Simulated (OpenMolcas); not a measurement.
At²⁺: effect of the active space

```yaml
Program: OpenMolcas
Method: CASSCF or its RAS form
Basis: ANO-R2
Scalar_Hamiltonian: X2C, finite nucleus
Spin-orbit_coupling: RASSI with atomic mean-field integrals over the reference wave functions, term energies averaged over their components
```

A. 3 electrons in 3 orbitals (6p); 2S+1 = 4 odd, 1 root; 2S+1 = 2 odd, 8 roots; cost roughly 4 core-seconds
B. 5 electrons in 4 orbitals (6s 6p); 2S+1 = 4 odd, 1 root; 2S+1 = 2 odd, 8 roots; 2S+1 = 4 even, 3 roots; 2S+1 = 2 even, 9 roots; cost roughly 16 core-seconds
C. 5 electrons in 8 orbitals (6s 6p 7s 7p); 2S+1 = 4 odd, 1 root; 2S+1 = 2 odd, 8 roots; 2S+1 = 4 even, 3 roots; 2S+1 = 2 even, 9 roots; cost roughly 29 core-seconds
D. 5 electrons in 9 orbitals (RAS2 6s 6p; RAS3 6d, at most 2 electrons); 2S+1 = 4 odd, 1 root; 2S+1 = 2 odd, 8 roots; 2S+1 = 4 even, 3 roots; 2S+1 = 2 even, 8 roots; cost of the order of 40 core-seconds

Energies in eV above 6s2 6p3 4S* 3/2.

| Level | A | B | C | D |
| --- | --- | --- | --- | --- |
| 6s2 6p3 4S* 3/2 [58 %] | 0.0000 | 0.0000 | 0.0000 | 0.0000 |
| 6s2 6p3 2D* 3/2 [58 %] | 2.5284 | 2.5876 | 2.5471 | 2.5027 |
| 6s2 6p3 2D* 5/2 | 3.4331 | 3.5264 | 3.5085 | 3.3938 |
| 6s2 6p3 2P* 1/2 | 4.7911 | 4.5456 | 4.4814 | 4.5854 |
| 6s2 6p3 2P* 3/2 [62 %] | 7.0731 | 6.9188 | 6.8501 | 6.8781 |

Among A to D the level of the table that moves most is 6s2 6p3 2P* 1/2, by 2500 cm-1 (lowest in C, highest in A).

Spin-orbit splittings of 6p shells tend to come out small when the coupling is added on scalar orbitals. With the s shell closed, the reference lacks s² → p² mixing (holds for A). The run also gave levels led by 6s2 6p2 7s, which use shells meant for correlation; these and all levels above them are left out (holds for C). The run also gave levels led by 6s2 6p2 6d, which use shells meant for correlation; these and all levels above them are left out (holds for D). Levels of configurations outside the active space are missing. The table leaves out levels that lie high or whose names do not pair safely across all columns.

A share in square brackets marks a mixed level and gives the weight of the term that names it, the lowest over the columns. * marks odd parity.
